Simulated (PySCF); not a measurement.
**Dipole moment and polarisability of `C/C=C(/F)C[C@H](F)C#N`**

Species: C6H7F2N.
SMILES with atom numbers: `[CH3:1]/[CH:2]=[C:3](/[F:4])[CH2:5][C@H:6]([F:7])[C:8]#[N:9]` (hydrogens: H10, H11, H12 on C1; H13 on C2; H14, H15 on C5; H16 on C6)

Cartesian coordinates in Å at the GFN2-xTB level; atoms count from 1:
```
atom  x, y, z in Å
C1     1.9024   -0.6780    0.7652
C2     1.2869   -0.7756   -0.5860
C3     0.3062   -0.0291   -1.0642
F4    -0.1475   -0.2863   -2.3248
C5    -0.4530    1.0930   -0.4299
C6    -1.8633    0.6281   -0.0271
F7    -2.5641    1.6882    0.5081
C8    -1.7766   -0.4481    0.9468
N9    -1.6787   -1.2898    1.7115
H10    1.8168   -1.6388    1.2702
H11    2.9630   -0.4480    0.6712
H12    1.4303    0.0773    1.3850
H13    1.6914   -1.5406   -1.2345
H14    0.0702    1.4657    0.4501
H15   -0.5604    1.9090   -1.1494
H16   -2.4311    0.2822   -0.9037
```

Level: PBE0/def2-SVPD (PySCF), static field, nuclei fixed, core orbitals frozen in the response. The polarisability tensor in these axes (au):

```
x    80.01 -10.44   3.13
y   -10.44  72.68  -7.70
z     3.13  -7.70  73.05
```

Problem. What are the eigenvalues, a third of the trace, and Δα (Δα² = ½Σ(αi − αj)² over the three pairs)?

Solution. Principal values 62.85, 72.51 and 90.38 au; mean 75.25 au = 11.15 Å³ = 12.41 × 10⁻⁴⁰ C²·m²/J; Δα = 24.20 au (32 % of the mean).

Problem. What is the dipole moment, and where does it point?

Solution. (1.93, 1.34, -1.24) D, 2.66 D in size, pointing from the negative to the positive side. Measured along this direction, the outermost atoms are N9 at the negative end and H11 at the positive end.

Problem. Along which axes do the principal values lie, and how far do the nuclei extend along each?

Solution. Largest value along (0.71, -0.59, 0.39), where the nuclei span 5.36 Å; middle along (-0.59, -0.18, 0.79), 4.27 Å; least along (0.39, 0.79, 0.47), 2.78 Å. The response follows the extents in order.

Problem. How large is μ²/3kT at 273 K beside α?

Solution. In Gaussian units μ²/3kT = 62.52 Å³ against 11.15 Å³, a ratio of 5.61; the Debye molar polarisation (4π/3)N_A(α + μ²/3kT) is 185.8 cm³/mol, leaving out the vibrational part.

Problem. What would n − 1 = 2πNα be for an ideal gas of these molecules at 400 K and 1 atm, electronic part alone?

Solution. N = p/kT = 1.8347 × 10¹⁹ cm⁻³, so n − 1 = 2π × N × 11.15 × 10⁻²⁴ cm³ = 1285 × 10⁻⁶ at long wavelengths, for an ideal gas.

Problem. Traceless (Buckingham) quadrupole moment about the centre of nuclear charge: eigenvalues?

Solution. -12.12, 1.21, 10.91 D·Å. The values depend on the origin, since the dipole doesn't vanish. The electronic extent ⟨r²⟩ about the same centre is 1270 bohr², a root-mean-square distance of 2.29 Å for the 68 electrons.

Isolated species at its GFN2-xTB geometry (one conformer only).

The run behind these numbers computed excited states as well. On one thread of an Arm Neoverse N1, on a shared host, this took 90 s of wall time and 0.96 GiB of memory at its peak.
